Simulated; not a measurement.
Reaction (cleavage of the Si–Si bond): `[SiH3][SiH]1OC[SiH2]1` + `O[Si](F)(Cl)O[SiH3]` → `F[Si](Cl)(O[SiH3])O[SiH3]` + `C1O[SiH2][SiH2]1`

Calculated with an electronic-structure code (gas phase, PBE0-D4/def2-TZVP geometries, no zero-point term in ΔE). CCSD(T)/CBS is the MP2 limit (def2-TZVPP, def2-QZVPP) plus CCSD(T) − MP2 in def2-TZVPP, frozen cores. DFT in def2-TZVPP. B3LYP here is the variant with VWN-RPA as its local correlation; programs differ in this. Each species was taken in one conformer, which may not be the lowest.

| level | ΔE (kJ/mol) | difference from CCSD(T)/CBS |
| --- | --- | --- |
| ωB97X-V | -102.5 | 2.2 |
| r2SCAN | -96.0 | 8.7 |
| B3LYP | -104.7 | 0.0 |
| HF/def2-TZVPP | -134.7 | -30.0 |
| MP2/def2-TZVPP | -110.8 | -6.1 |
| SCS-MP2/def2-TZVPP | -116.9 | -12.2 |
| CCSD/def2-TZVPP | -109.0 | -4.3 |
| CCSD(T)/def2-TZVPP | -104.4 | 0.3 |
| SCS-MP2/def2-QZVPP | -117.9 | -13.2 |
| HF/CBS(def2) | -138.2 | -33.5 |
| CCSD(T)/CBS | -104.7 | 0 |

Largest T1 diagnostic among the species: 0.014.

From PBE to PBE0 (25 % exact exchange), in def2-TZVPP and without D4, ΔE moves by −10.0 kJ/mol. In def2-TZVPP, CCSD(T) changes the Hartree–Fock value by +30.3 kJ/mol (the triples alone add +4.6 kJ/mol) and MP2 changes it by +23.9 kJ/mol.

CCSD(T)/CBS has its own doubt, a few kJ/mol and more with outer-core shells, so smaller differences from it don't rank the levels.

Wall-clock times of runs on species here (10 to 13 atoms): PBE0-D4/def2-TZVPP single point (4 runs), 1.7 to 11 s each on 2 to 4 threads, plus one NVIDIA H100 GPU for 2 of the runs; PBE0-D4/def2-TZVP vibrational analysis (2 runs), 2.5 to 3.1 min each on 2 to 4 threads. They ran on AMD EPYC 7R13 or Arm Neoverse V1 (where recorded). Some hosts and some GPUs were shared with other jobs. The program was a development build.
